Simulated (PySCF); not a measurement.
**Partial charges of SnHMe2(OSiMe3)**

Species: SnHMe2(OSiMe3), C₅H₁₆OSiSn.
Geometry (PBE0-D3(BJ)/def2-SVP, Å), atoms numbered from 1 in this order:
```xyz
24
C5H16OSiSn angstrom
Sn     1.053    1.574   -0.187
H      1.192    1.671    1.529
C      2.945    1.336   -1.158
H      3.458    0.453   -0.752
H      3.576    2.222   -1.001
H      2.786    1.192   -2.236
C     -0.149    3.152   -0.997
H     -1.146    3.131   -0.536
H     -0.252    3.013   -2.082
H      0.317    4.129   -0.802
O      0.068   -0.107   -0.597
Si    -0.749   -1.225    0.318
C      0.413   -2.017    1.569
C     -1.419   -2.528   -0.851
C     -2.166   -0.395    1.239
H     -0.106   -2.773    2.180
H      0.829   -1.263    2.258
H      1.257   -2.513    1.063
H     -0.598   -3.017   -1.398
H     -1.979   -3.307   -0.308
H     -2.095   -2.075   -1.593
H     -1.793    0.380    1.929
H     -2.862    0.087    0.534
H     -2.739   -1.122    1.837
```

Density: PBE0/pcSseg-1 (def2-TZVP on Sn) (PySCF); schemes: Mulliken and ESP-fitted. One conformer (not necessarily the lowest) at the PBE0-D3(BJ)/def2-SVP geometry, without solvent, vibrations or thermal averaging. Atoms past krypton carry effective core potentials; spin–orbit coupling is left out.

Q: Give the atomic charges in each scheme.

A: In e; atoms taken as equivalent share a row and are averaged (×n: the atom named and its like, n in all):

| atom | environment | Mulliken | ESP-fitted |
| --- | --- | --- | --- |
| Sn1 | tin bonded to 2 C, O and H | +0.702 | +1.052 |
| H2 | hydrogen on Sn1 | -0.076 | -0.216 |
| C3/C7 | carbon bonded to Sn and 3 H | -0.530 | -0.806 |
| H4 (×6) | hydrogen on C3 | +0.151 | +0.197 |
| O11 | oxygen bonded to Si and Sn | -0.813 | -0.756 |
| Si12 | silicon bonded to 3 C and O | +1.085 | +1.258 |
| C13/C14/C15 | carbon bonded to Si and 3 H | -0.651 | -0.780 |
| H16 (×9) | hydrogen on C13 | +0.134 | +0.159 |

Mean size of the charges over all atoms: ESP-fitted 0.410 e, Mulliken 0.325 e. Each set sums to the total charge, 0, to within 0.001 e. The Mulliken scheme gives each basis function's population to the atom it is centred on and halves the overlap population of two atoms between them.

Some averages cover members that differ in this geometry: C13/C14/C15, ESP-fitted -0.812 to -0.745; H4 (×6), ESP-fitted +0.184 to +0.216; H16 (×9), ESP-fitted +0.143 to +0.175 e.

Lowest charge. The schemes don't all agree: Mulliken O11 (-0.813); ESP-fitted C3/C7 (-0.806).

Highest charge. All schemes agree: Mulliken Si12 (+1.085); ESP-fitted Si12 (+1.258).

Q: How many electrons does the Mulliken scheme count on C15?

A: Its own charge is -0.658 e, so Z − q = 6.658.

Q: Sum the charges by element, for elements with more than one atom.

A: 
| element | atoms | Mulliken | ESP-fitted |
| --- | --- | --- | --- |
| H | 16 | +2.038 | +2.399 |
| C | 5 | -3.012 | -3.952 |

The PBE0/pcSseg-1 Sn:def2-TZVP NMR shielding run behind this (24 atoms in its input) took 81 s of wall time on one thread of Arm Neoverse V1, with a peak memory of 1.4 GiB. The host was shared with other jobs, which can slow a run.
